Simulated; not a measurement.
One geometry of (LiCCH)2 ring (C₄H₂Li₂), several levels of theory.

```yaml
crystal:
  periodic: [false, false, false]
  atoms:
    - {symbol: Li, position_ang: [0.599297, 0.371340, -0.987791]}
    - {symbol: C, position_ang: [1.256049, 0.445971, 0.991972]}
    - {symbol: C, position_ang: [2.389057, 0.931806, 1.063335]}
    - {symbol: Li, position_ang: [-0.601840, -0.365175, 0.987311]}
    - {symbol: C, position_ang: [-1.257115, -0.443311, -0.993235]}
    - {symbol: C, position_ang: [-2.388096, -0.934106, -1.063238]}
    - {symbol: H, position_ang: [3.376466, 1.350418, 1.171410]}
    - {symbol: H, position_ang: [-3.373817, -1.356933, -1.169763]}
basis:
  gaussian: {orbitals: def2-TZVP, initial_orbitals: start.molden}
hamiltonian: {xc: {name: B97M-V}}
scf: {omitted_lower_state_checks: [starts]}
output: {orbitals: {seedname: orbitals}}
```

The file start.molden holds the orbitals of an earlier run on this structure, at another level or in another basis.

```sh
$ dft run in.yaml --threads 4 --pin off --events-out ev --progress --plain --max-ram 3916MiB
```

Shortened log:

```
Functional definition: B97M-V
1066 factors; their error is unknown
mean field evaluation 1: about -4590.7486 eV, gradient 1.3e1 eV
mean field evaluation 2: about -4590.8677 eV, gradient 1.4e-1 eV
mean field evaluation 4: about -4590.8530 eV, gradient 4.8e-4 eV
mean field -4590.85297131 eV, -168.7107349037 hartree, gradient 2.0e-5 eV, S^2 0.000000; 0 other end points of the search recorded, 0 dependent functions left out
reference -4590.85305341 eV, -168.7107379208 hartree; 16, 16 occupied and 148, 148 virtual orbitals, 1066 factors
Total energy: -4590.85305341 eV, -168.7107379208 hartree
Checks for a lower state left out: starts
```

Run time 3.5 s (4 threads of Arm Neoverse V2 on a shared host).

As the first input, with `hamiltonian: {xc: {name: wB97X-V}}` (abridged; 3.3 s):

```
Functional definition: wB97X-V
mean field -4587.70821857 eV, -168.5951673721 hartree, gradient 1.3e-5 eV, S^2 0.000000
Total energy: -4587.70821593 eV, -168.5951672752 hartree
Checks for a lower state left out: starts
```

As the first input, with `hamiltonian: {xc: {name: CAM-B3LYP}, dispersion: d4}` (abridged; 1.1 s):

```
Functional definition: CAM-B3LYP
mean field -4586.29849841 eV, -168.5433611118 hartree, gradient 1.2e-5 eV, S^2 0.000000
Total energy: -4586.40589347 eV, -168.5473078073 hartree
Checks for a lower state left out: starts
```

As the first input, with `hamiltonian: {xc: pbe, dispersion: d4}` (abridged; 0.85 s):

```
Functional definition: PBE
mean field -4582.37704716 eV, -168.3992504362 hartree, gradient 2.6e-5 eV, S^2 0.000000
Total energy: -4582.50065374 eV, -168.4037928944 hartree
Checks for a lower state left out: starts
```

The first input with `correlation: {method: mp2}` and without the key `hamiltonian` (abridged; 0.65 s):

```
Functional definition: HF
mean field -4558.81280532 eV, -167.5332805211 hartree, gradient 1.5e-6 eV, S^2 0.000000
4 core orbitals not correlated: weight in the atoms' cores, before any rotation towards them, 1.000 or more for the frozen orbitals, at most 0.000 for the correlated occupied ones
second order -18.63855807 eV of doubles, -0.00000000 eV of singles
Total energy: -4577.45136338 eV, -168.2182348964 hartree
Checks for a lower state left out: starts
```

First input, but with `hamiltonian: {xc: {name: r2SCANh}, dispersion: d4}` (abridged; 1.6 s):

```
Functional definition: r2SCANh
mean field -4586.11598842 eV, -168.5366539935 hartree, gradient 1.2e-5 eV, S^2 0.000000
Total energy: -4586.14900069 eV, -168.5378671719 hartree
Checks for a lower state left out: starts
```

Geometry: PBE0-D4/def2-SVP.

Correlated methods freeze 4 core orbitals; core or outer-core shells of Li are correlated, in sets that lack core-valence functions.
